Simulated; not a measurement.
Reactions of GaH$_{7}$OSi$_{2}$, SMILES `O[SiH2][GaH][SiH3]`.

Computed with an electronic-structure code on PBE0-D4/def2-TZVP structures; ΔE is electronic, products minus reactants. CBS: MP2 limit from def2 TZ/QZ plus the TZ coupled-cluster correction, frozen cores. This one scheme is used for every species. Functionals use def2-TZVPP. B3LYP here is the variant with VWN-RPA as its local correlation; programs differ in this. Elements past krypton have def2 core potentials. For Ga, Te outer-core shells are correlated without core-valence functions, which leaves a few kJ/mol of doubt a bond. Scalar relativity is left out up to krypton. Each species was taken in one conformer, which may not be the lowest.

| reaction | HF/CBS(def2) (kJ/mol) | B3LYP-D4 (kJ/mol) | r2SCAN-D4 (kJ/mol) |
| --- | --- | --- | --- |
| `O[SiH2][GaH][SiH3]` + `B[SiH]([SiH3])Cl` → `O[SiH2][SiH]([SiH3])Cl` + `[BH2][GaH][SiH3]` | 7 | 4 | 2 |
| `O[SiH2][GaH][SiH3]` + `FBS` → `O[SiH2]SBF` + `[SiH3][GaH2]` | -65 | -52 | -55 |
| `O[SiH2][GaH][SiH3]` + `OBF` → `O[SiH2]OBF` + `[SiH3][GaH2]` | -131 | -96 | -95 |
| `O[SiH2][GaH][SiH3]` + `[SiH3]S` → `[SiH3][S][GaH][SiH3]` + `O[SiH3]` | -115 | -103 | -104 |
| `O[SiH2][GaH][SiH3]` + `C[Te]C` → `[CH3][GaH][SiH3]` + `C[Te][SiH2]O` | -77 | -71 | -76 |
| `O[SiH2][GaH][SiH3]` + `O[SiH](S)S` → `O[SiH2][SiH](O)S` + `[SiH3][GaH][SH]` | -33 | -32 | -30 |
| `O[SiH2][GaH][SiH3]` + `O[SiH](Cl)Cl` → `O[SiH2]O[SiH](Cl)Cl` + `[SiH3][GaH2]` | -151 | -120 | -116 |
| `O[SiH2][GaH][SiH3]` + HCl → `[SiH3][GaH][Cl]` + `O[SiH3]` | -157 | -125 | -125 |
| `O[SiH2][GaH][SiH3]` → `O[SiH]([SiH3])[GaH2]` | 20 | 18 | 17 |
| `O[SiH2][GaH][SiH3]` → `[SiH3][GaH2]` + `O[SiH]` | 173 | 189 | 210 |

**Question.** Give the CCSD(T)/CBS values in the same order. (Best estimate.)

**Answer.** Computed: 1, -55, -97, -109, -76, -29, -121, -125, 20, 194 kJ/mol.

Largest T1 diagnostic: 0.016, for `O[SiH]`.

Wall-clock times of runs on species here (2 to 12 atoms): PBE0-D4/def2-TZVPP single point (24 runs), 0.2 to 8.5 s each on 2 to 4 threads, plus one NVIDIA H100 GPU for one of the runs; PBE0-D4/def2-TZVP vibrational analysis (17 runs), 1.5 s to 3.5 min each on 2 to 4 threads. They ran on various AMD EPYC, Arm Neoverse and Intel Xeon processors (where recorded). Some hosts and some GPUs were shared, and the program was a development build.
